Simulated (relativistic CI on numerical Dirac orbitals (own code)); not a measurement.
**Calculated levels, Fr42+**

Method of calculation: Dirac-Coulomb-Breit CI, KLI orbitals optimised for each configuration, model QED, unscaled Slater integrals (own radial code, finite nucleus).

CI space (outside the closed core [Ar] 3d10): 4s²4p⁶4d⁹, 4s²4p⁶4d⁸4f, 4s²4p⁵4d¹⁰, 4s4p⁶4d¹⁰, 4s²4p⁵4d⁹4f, 4s4p⁶4d⁹4f, 4s²4p⁶4d⁸5s, 4s²4p⁶4d⁷4f5s, 4s²4p⁶4d⁸5p, 4s²4p⁶4d⁸5d, 4s²4p⁵4d⁹5s. Double excitations out of closed p, d and f shells are left out; levels of such configurations are missing from the list, as are those of other unlisted configurations, and high levels can miss mixing partners.

The lowest level is 4s²4p⁶4d⁹ ²D5/2, with 100 % of that term; Hund's rules for 4s²4p⁶4d⁹ give ²D with J = 5/2, in agreement.

| No. | Configuration | Term | J | E (cm⁻¹) | % | Landé g | Lifetime (s) |
| --- | --- | --- | --- | --- | --- | --- | --- |
| 1 | 4s²4p⁶4d⁹ | ²D | 5/2 | 0 | 100 | 1.194 |  |
| 2 | 4s²4p⁶4d⁹ | ²D | 3/2 | 328120 | 100 | 0.793 | 1.76e-06 |
| 3 | 4d⁸(3F)4f | ⁴P° | 3/2 | 2050153 | 27 | 1.452 | 1.26e-10 |
| 4 | 4d⁸(3F)4f | ⁴F° | 5/2 | 2051625 | 28 | 1.136 | 1.46e-09 |
| 5 | 4d⁸(3F)4f | ⁴F° | 7/2 | 2068027 | 45 | 1.177 | 4.69e-08 |
| 6 | 4d⁸(3F)4f | ²I° | 13/2 | 2095798 | 43 | 1.070 |  |
| 7 | 4d⁸(1D)4f | ²F° | 5/2 | 2101374 | 37 | 1.121 | 6.43e-10 |
| 8 | 4d⁸(3F)4f | ⁴G° | 9/2 | 2101765 | 36 | 1.136 | 1.20e-04 |
| 9 | 4s²4p⁵4d¹⁰ | ²P° | 3/2 | 2111304 | 46 | 1.245 | 2.03e-11 |
| 10 | 4d⁸(3F)4f | ⁴H° | 11/2 | 2117020 | 40 | 1.108 | 7.41e-03 |
| 11 | 4d⁸(1D)4f | ²G° | 7/2 | 2135825 | 31 | 1.104 | 1.81e-09 |
| 12 | 4d⁸(1D)4f | ²D° | 3/2 | 2142846 | 48 | 0.936 | 2.83e-10 |
| 13 | 4d⁸(1D)4f | ²H° | 9/2 | 2163172 | 38 | 1.039 | 4.47e-05 |
| 14 | 4d⁸(3F)4f | ⁴I° | 15/2 | 2163510 | 84 | 1.174 | 2.49e-04 |
| 15 | 4d⁸(1G)4f | ²P° | 1/2 | 2165034 | 45 | 1.253 | 9.63e-10 |
| 16 | 4d⁸(1D)4f | ²P° | 1/2 | 2172657 | 52 | 0.451 | 2.97e-09 |
| 17 | 4d⁸(3F)4f | ²G° | 9/2 | 2173376 | 53 | 1.127 | 8.98e-06 |
| 18 | 4d⁸(3F)4f | ⁴H° | 13/2 | 2185205 | 70 | 1.177 | 1.90e-04 |
| 19 | 4d⁸(3F)4f | ²F° | 7/2 | 2205391 | 46 | 1.113 | 1.25e-09 |
| 20 | 4d⁸(1D)4f | ²H° | 11/2 | 2210975 | 45 | 1.152 | 7.45e-05 |
| 21 | 4d⁸(1S)4f | ²F° | 5/2 | 2227833 | 40 | 1.002 | 6.19e-09 |
| 22 | 4d⁸(1D)4f | ²G° | 9/2 | 2248354 | 44 | 1.143 | 5.23e-05 |
| 23 | 4d⁸(3F)4f | ⁴G° | 11/2 | 2270863 | 48 | 1.156 | 5.09e-05 |
| 24 | 4d⁸(1G)4f | ²D° | 3/2 | 2275383 | 22 | 1.337 | 4.60e-12 |
| 25 | 4d⁸(1D)4f | ²D° | 5/2 | 2277731 | 35 | 1.026 | 3.25e-10 |
| 26 | 4d⁸(1D)4f | ²P° | 3/2 | 2286227 | 37 | 1.180 | 2.07e-10 |
| 27 | 4d⁸(3F)4f | ⁴G° | 7/2 | 2298553 | 33 | 1.063 | 4.29e-12 |
| 28 | 4d⁸(3F)4f | ⁴F° | 5/2 | 2308098 | 26 | 1.104 | 3.86e-12 |
| 29 | 4d⁸(1S)4f | ²F° | 7/2 | 2340618 | 46 | 1.153 | 4.30e-10 |
| 30 | 4d⁸(3P)4f | ⁴F° | 3/2 | 2359759 | 78 | 0.521 | 3.32e-09 |
| 31 | 4d⁸(3F)4f | ⁴D° | 1/2 | 2387310 | 46 | 1.139 | 1.05e-08 |
| 32 | 4d⁸(3P)4f | ⁴F° | 5/2 | 2392089 | 38 | 0.897 | 1.73e-10 |
| 33 | 4d⁸(3F)4f | ⁴D° | 3/2 | 2411483 | 39 | 1.086 | 1.20e-10 |
| 34 | 4d⁸(3F)4f | ⁴I° | 11/2 | 2411712 | 61 | 0.970 | 1.45e-06 |
| 35 | 4d⁸(3F)4f | ⁴H° | 9/2 | 2416946 | 45 | 1.017 | 1.48e-06 |
| 36 | 4d⁸(3F)4f | ⁴H° | 7/2 | 2423078 | 32 | 0.928 | 1.54e-10 |
| 37 | 4d⁸(1G)4f | ²K° | 13/2 | 2435327 | 79 | 0.961 | 5.31e-06 |
| 38 | 4d⁸(3P)4f | ²G° | 9/2 | 2452220 | 34 | 0.998 | 2.65e-06 |
| 39 | 4d⁸(1G)4f | ²D° | 5/2 | 2453875 | 42 | 1.068 | 8.27e-10 |
| 40 | 4d⁸(3P)4f | ⁴D° | 1/2 | 2460519 | 57 | 0.977 | 5.93e-10 |
| 41 | 4d⁸(1G)4f | ²F° | 7/2 | 2472828 | 49 | 1.091 | 9.66e-11 |
| 42 | 4d⁸(3P)4f | ⁴F° | 9/2 | 2476971 | 41 | 1.197 | 2.22e-06 |
| 43 | 4d⁸(1G)4f | ²P° | 1/2 | 2490699 | 37 | 1.296 | 1.00e-10 |
| 44 | 4d⁸(3F)4f | ⁴I° | 13/2 | 2493715 | 54 | 1.110 | 1.30e-06 |
| 45 | 4d⁸(3P)4f | ⁴D° | 3/2 | 2496987 | 42 | 1.126 | 7.65e-11 |
| 46 | 4d⁸(3F)4f | ²G° | 7/2 | 2497917 | 31 | 1.048 | 7.93e-10 |
| 47 | 4d⁸(3P)4f | ²D° | 5/2 | 2504868 | 26 | 1.098 | 5.91e-11 |
| 48 | 4d⁸(3F)4f | ⁴F° | 3/2 | 2506159 | 28 | 1.041 | 2.32e-09 |
| 49 | 4d⁸(3F)4f | ⁴H° | 11/2 | 2508048 | 52 | 1.115 | 1.58e-06 |
| 50 | 4d⁸(1G)4f | ²K° | 15/2 | 2520792 | 84 | 1.082 | 4.76e-06 |
| 51 | 4d⁸(3P)4f | ⁴D° | 5/2 | 2523673 | 46 | 1.141 | 2.02e-09 |
| 52 | 4d⁸(3P)4f | ⁴G° | 7/2 | 2525194 | 47 | 1.009 | 2.64e-10 |
| 53 | 4d⁸(1G)4f | ²I° | 11/2 | 2525957 | 61 | 0.995 | 3.10e-06 |
| 54 | 4d⁸(1G)4f | ²H° | 9/2 | 2530636 | 36 | 0.993 | 2.37e-06 |
| 55 | 4d⁸(1G)4f | ²G° | 7/2 | 2537786 | 38 | 1.085 | 1.26e-09 |
| 56 | 4d⁸(3P)4f | ²F° | 5/2 | 2542414 | 57 | 1.003 | 2.11e-10 |
| 57 | 4d⁸(3P)4f | ⁴G° | 11/2 | 2548237 | 40 | 1.100 | 2.14e-06 |
| 58 | 4d⁸(3F)4f | ²H° | 9/2 | 2557913 | 45 | 1.066 | 2.09e-06 |
| 59 | 4d⁸(3P)4f | ²D° | 3/2 | 2584718 | 59 | 1.203 | 2.61e-10 |
| 60 | 4d⁸(3P)4f | ⁴G° | 9/2 | 2600412 | 53 | 1.151 | 1.82e-06 |
| 61 | 4d⁸(3P)4f | ⁴D° | 7/2 | 2604915 | 45 | 1.194 | 2.48e-07 |
| 62 | 4d⁸(1G)4f | ²I° | 13/2 | 2605646 | 88 | 1.080 | 3.74e-06 |
| 63 | 4d⁸(3P)4f | ²D° | 5/2 | 2616905 | 54 | 1.101 | 7.99e-11 |
| 64 | 4d⁸(1G)4f | ²G° | 9/2 | 2618473 | 61 | 1.043 | 3.93e-06 |
| 65 | 4d⁸(1G)4f | ²G° | 7/2 | 2619349 | 50 | 1.025 | 3.69e-09 |
| 66 | 4d⁸(1G)4f | ²H° | 11/2 | 2621016 | 71 | 1.083 | 3.82e-06 |
| 67 | 4d⁸(1G)4f | ²F° | 5/2 | 2634649 | 38 | 0.814 | 3.68e-12 |
| 68 | 4d⁸(1G)4f | ²D° | 3/2 | 2675093 | 39 | 0.799 | 2.55e-12 |
| 69 | 4d⁸(1G)4f | ²P° | 1/2 | 2685621 | 60 | 0.774 | 1.88e-12 |
| 70 | 4d⁸(1D)4f | ²G° | 7/2 | 2749569 | 49 | 0.857 | 1.99e-09 |

Energies count from the lowest computed level; ° marks odd parity; lifetimes are radiative, by E1, M1, E2, M2, E3 decay to levels of this space only; some are left blank where a channel outside the calculation adds to the decay or the decay crosses a small, uncertain gap. Percentages are summed over parent terms; the parents shown are those of the largest component, closed shells are left out there.

The mean weight of the leading LS term, summed over parents, in these 70 levels is 48 %, and that of the leading jj configuration (from the same eigenvectors) 84 %, so jj coupling describes them better and the LS labels are nominal.

At this charge energies of transitions that change n are usually good to better than 1 %, and those within a shell (Δn = 0) to a few per cent.

LS names give the leading component of a level, which can be under half, so a name can repeat, a term be missing and a line seem to break the LS rules.

Run time: the run behind this needed 1.2 s on one thread of Arm Neoverse N1. The host was shared with other jobs, which can slow a run.
